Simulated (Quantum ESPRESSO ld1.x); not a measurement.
Results of a calculation; reference values are marked as such.
Q: These are the eigenvalues of the occupied orbitals of an atom or ion with whole-number occupations (eV). Code: ld1.x of Quantum ESPRESSO 7.5. Model: scalar-relativistic Kohn-Sham, LDA (Slater exchange, VWN5 correlation), spin-polarised, spherical densities, point nucleus.

| orbital | eigenvalue |
|---|---|
| 1s | -104867 |
| 2s | -19834.3 |
| 2p | -16820.5 |
| 3s | -5419.54 |
| 3p | -4572.78 |
| 3d | -3790.69 |
| 4s | -1815.66 |
| 4p | -1536.09 |
| 4d | -1239.01 |
| 4f | -918.447 |
| 5s | -834.089 |

Which element is it, and in what charge state? The configuration may be excited. Open shells, if any, are filled with parallel spins first.

A: Z = 88, radium, charge +26: Ra26+ in [Kr] 4d10 4f14 5s2. The list shows which subshells hold electrons but not how many an open one holds; the 1s level, -3853.8 hartree, gives Z - s = 87.8 by -(Z - s)^2/2, which with screening and relativity narrows Z to a few neighbours, and the depths of the outer levels then fix element, charge and occupations together.

The calculation behind this took 0.85 s (wall time) on one thread (processor not recorded).
